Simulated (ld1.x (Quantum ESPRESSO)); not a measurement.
**Building the TM potential for protactinium (LDA (PZ), fully relativistic).**

ld1.x (Quantum ESPRESSO) 7.5 input, shortened:

```
&input
   title='Pa', zed=91., rel=2, dft='PZ', iswitch=3,
   config='[Rn] 5f2 6d1 7s0.5 7p0', rel_dist='average'
 /
 &inputp
   pseudotype=2, tm=.true., lloc=-1, rcloc=1.45,
   nlcc=.true., new_core_ps=.true., rcore=0.85
 /
4
6S  1  0   2.00   0.00  2.45  2.45  0.0
6P  2  1   6.00   0.00  2.85  2.85  0.0
5D  3  2  10.00   0.00  1.45  1.45  0.0
5F  4  3   2.00   0.00  1.80  1.80  0.0
 &test
   configts(1)='5d10 5f2 6s2 6p6 6d1 7s0.5 7p0'
 /
```

Open shells are filled in proportion to 2j + 1 (rel_dist='average').

Occupied shells without a wave of their own: 6d, 7s. They enter only through the test configuration that unscreens the potential, and ld1.x also counts them in the model core charge.

All-electron outer shells of the reference configuration (LDA (PZ), scalar-relativistic, ld1.x):

| shell | level (eV) | outermost node (bohr) | outermost maximum (bohr) |
| --- | --- | --- | --- |
| 5s | -304.12 | 0.38 | 0.65 |
| 5p | -206.26 | 0.41 | 0.71 |
| 5d | -102.52 | 0.43 | 0.82 |
| 6s | -55.30 | 0.80 | 1.39 |
| 6p | -31.88 | 0.91 | 1.65 |
| 7s | -12.11 | 1.78 | 3.33 |
| 5f | -11.80 | 0.45 | 1.11 |
| 6d | -11.06 | 1.10 | 2.37 |
| 7p | -7.73 | 2.21 | 4.27 |

(1) Is a potential produced?

## Answers

(1) No. ld1.x (Quantum ESPRESSO) 7.5 stopped with "run_pseudo: Errors in PS-KS equation": the pseudo-atom solver did not find the valence states with the expected number of nodes, which is the usual sign of a ghost state. Before that it printed "Warning: n=2, l=0 expected 1 nodes, found 2".

The run behind this lasted 1.2 s of wall time on one thread (processor not recorded).
